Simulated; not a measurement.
Reaction (ligand exchange at the Si–C bond): `N=CC([SiH3])Cl` + `O[Si]O` → `O[Si]O[SiH3]` + `N=CCCl`

Program: an electronic-structure code. Geometries: PBE0-D4/def2-TZVP. ΔE: electronic, gas phase. CCSD(T)/CBS is the MP2 limit (def2-TZVPP, def2-QZVPP) plus CCSD(T) − MP2 in def2-TZVPP, frozen cores. This one scheme is used for every species. DFT in def2-TZVPP. HSE06 is defined as in plane-wave codes. One conformer a species, not always the lowest.

| level | ΔE (kJ/mol) | difference from CCSD(T)/CBS |
| --- | --- | --- |
| revPBE-D4 | -94.0 | 14.8 |
| B97M-V | -113.7 | -4.9 |
| PBE0-D4 | -103.0 | 5.8 |
| r2SCAN0-D4 | -111.1 | -2.3 |
| HSE06-D4 | -102.8 | 6.0 |
| CAM-B3LYP-D4 | -116.6 | -7.8 |
| B2PLYP | -115.2 | -6.4 |
| BLYP | -111.6 | -2.8 |
| r2SCANh | -109.7 | -0.9 |
| HSE06 | -105.0 | 3.8 |
| CAM-B3LYP | -119.1 | -10.3 |
| HF/def2-SVP | -129.7 | -20.9 |
| MP2/def2-TZVPP | -110.0 | -1.2 |
| CCSD/def2-TZVPP | -114.1 | -5.3 |
| SCS-MP2/def2-QZVPP | -114.7 | -5.9 |
| HF/CBS(def2) | -136.9 | -28.1 |
| CCSD(T)/CBS | -108.8 | 0 |

**Question.** What do rigid-rotor, harmonic-oscillator terms from PBE0-D4/def2-TZVP frequencies (298.15 K, 1 bar) make of the CCSD(T)/CBS value? (Estimate.)

**Answer.** Computed: ΔZPE = +3.0 kJ/mol, ΔH = -105.9 kJ/mol, ΔS = 10 J/(mol·K), ΔG = -108.9 kJ/mol.

Largest T1 diagnostic among the species: 0.015.

Leaving LDA and LC-ωPBE aside and taking each functional with its dispersion term where it has one, the values, not all of them listed here, spread over 27.2 kJ/mol, from BHLYP-D4 to revPBE-D4. From r2SCAN to r2SCAN0 (25 % exact exchange), in def2-TZVPP and without D4, ΔE moves by −3.9 kJ/mol.

CCSD(T)/CBS has its own doubt, a few kJ/mol and more with outer-core shells, so smaller differences from it don't rank the levels.

Wall times of runs on species here (5 to 11 atoms): HSE06-D4/def2-TZVPP single point, 0.75 s on 2 threads; LC-wPBE/def2-TZVPP single point (3 runs), 2.4 to 3.2 s each on 2 to 4 threads; B97M-V/def2-TZVPP single point (4 runs), 1.8 to 10 s each on 2 to 4 threads; PBE0-D4/def2-TZVP vibrational analysis (4 runs), 16 s to 3.1 min each on 2 to 4 threads. They ran on various AMD EPYC and Arm Neoverse processors (where recorded). Some hosts were shared with other jobs. The program was a development build.
